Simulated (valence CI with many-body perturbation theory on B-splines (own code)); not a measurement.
# Fm⁹³⁺: what each term of the Hamiltonian does

Calculated by relativistic CI+MBPT: five valence electrons over a frozen Dirac-Fock core [He], radial functions for each j: 9 s, 9 p, 8 d, 6 f, 3 g, 1 h, with the one-electron correlation potential Σ1 (screened to all orders), the two-electron term Σ2, the three-electron term Σ3, Breit, model QED; selected single and double excitations, second order for the rest (own B-spline code, finite nucleus).

No measured spectrum was set against this ion. As an estimate, large intervals hold to a few tenths of a per cent, small ones and those within an open d or f shell to about a per cent. Among the levels kept, up to 1500 cm⁻¹ of a level comes from second order outside the variational space, and about a tenth of that is noise between levels of different J, which matters for small intervals.

Each rung adds one term. CI alone is the Dirac-Coulomb CI over the frozen core; QED comes last and gives the full result, which names the levels. Energies are above (2s^2 2p1/2^2 2p3/2) J=3/2 on the same rung, in Ry.

Levels are named by their leading jj configuration (3d3/2^4 stands for four electrons in 3d with j = 3/2), which in mixed levels can hold well under half, so a name can repeat and another be missing. Letters in brackets count levels of one name in rising energy.

| Level | CI alone | + Σ1 | + Σ2 | + Σ3 | + Breit | Full |
| --- | --- | --- | --- | --- | --- | --- |
| (2s^2 2p1/2 2p3/2^2) J=3/2 | 447.8 | 447.9 | 447.9 | 447.9 | 442.3 | 442.4 |
| (2s^2 2p1/2 2p3/2^2) J=5/2 | 451.1 | 451.1 | 451.1 | 451.1 | 443.7 | 443.8 |
| (2s^2 2p1/2 2p3/2^2) J=1/2 | 455.3 | 455.4 | 455.4 | 455.4 | 450.4 | 450.5 |
| (2s 2p1/2^2 2p3/2^2) J=5/2 | 491.1 | 491.1 | 491.1 | 491.1 | 488.4 | 484.5 |
| (2s 2p1/2^2 2p3/2^2) J=1/2 | 501.4 | 501.4 | 501.3 | 501.3 | 500.7 | 496.8 |
| (2s 2p1/2^2 2p3/2^2) J=3/2 | 502.7 | 502.7 | 502.6 | 502.6 | 500.8 | 496.9 |
| (2s^2 2p3/2^3) J=3/2 | 905.5 | 905.6 | 905.6 | 905.6 | 895.0 | 895.1 |
| (2s 2p1/2 2p3/2^3) J=3/2 [a] | 941.7 | 941.7 | 941.7 | 941.7 | 934.8 | 931.0 |
| (2s 2p1/2 2p3/2^3) J=5/2 | 947.0 | 947.0 | 947.0 | 947.0 | 937.9 | 934.1 |
| (2s 2p1/2 2p3/2^3) J=1/2 | 953.6 | 953.6 | 953.6 | 953.5 | 946.7 | 942.9 |
| (2s 2p1/2 2p3/2^3) J=3/2 [b] | 954.6 | 954.7 | 954.6 | 954.6 | 946.7 | 942.9 |
| (2p1/2^2 2p3/2^3) J=3/2 | 1000.4 | 1000.4 | 1000.3 | 1000.3 | 997.1 | 989.4 |
| (2s^2 2p1/2^2 3s) J=1/2 | 1156.2 | 1156.2 | 1156.2 | 1156.2 | 1155.1 | 1155.6 |
| (2s^2 2p1/2^2 3p1/2) J=1/2 | 1169.0 | 1169.0 | 1169.0 | 1169.0 | 1169.0 | 1168.4 |
| (2s^2 2p1/2^2 3p3/2) J=3/2 | 1302.2 | 1302.2 | 1302.2 | 1302.2 | 1300.6 | 1300.0 |
| (2s^2 2p1/2^2 3d3/2) J=3/2 | 1311.8 | 1311.8 | 1311.8 | 1311.8 | 1310.2 | 1309.4 |
| (2s^2 2p1/2^2 3d5/2) J=5/2 | 1342.3 | 1342.3 | 1342.3 | 1342.3 | 1340.0 | 1339.3 |
| (2s 2p3/2^4) J=1/2 | 1404.7 | 1404.8 | 1404.8 | 1404.7 | 1393.0 | 1389.3 |
| (2p1/2 2p3/2^4) J=1/2 | 1452.5 | 1452.6 | 1452.5 | 1452.5 | 1443.8 | 1436.1 |

(1) How does the ionisation energy move along the ladder, and which term matters most?

Results:

(1) CI alone 31853, + Σ1 31854, + Σ2 31854, + Σ3 31854, + Breit 31822, + QED 31811 eV. The largest step is Breit, -32 eV. NIST lists 31800 ± 400 eV (theoretical).

Run time: the run behind this took 2.7 min on one thread of Arm Neoverse V1. The host was shared, so the time is rough.
